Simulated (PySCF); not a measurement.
How the electrostatic solvation energy scales with the dielectric constant

System: H2PbS2 (SMILES [SH][Pb][SH]), singlet, at a GFN2-xTB geometry (such geometries of metal compounds can be far from the true shape) (core potentials on Pb). Level: HF/def2-SVP run with PySCF. Sums are taken with unrounded values, so a last digit can differ.

IEF-PCM at a fixed geometry gives E(solvent) - E(gas) = -9.84 kcal/mol in dimethylsulfoxide (ε = 46.826). Other solvents: 2-propanol (ε = 19.264), chloroform (ε = 4.7113).

Estimate the other solvents by scaling with f(ε) = (ε - 1)/(2ε + 1) (Onsager, for a dipole).

f = 0.4842 for dimethylsulfoxide; each estimate is -9.84 × f(ε)/0.4842.
| solvent | f(ε) | estimate (kcal/mol) | IEF-PCM run (kcal/mol) |
|---|---|---|---|
| 2-propanol | 0.4621 | -9.39 | -9.31 |
| chloroform | 0.3561 | -7.24 | -6.91 |
The scaling leaves out higher multipoles, the cavity's shape and the solute's polarisation. Cavity and dispersion terms are in neither column.
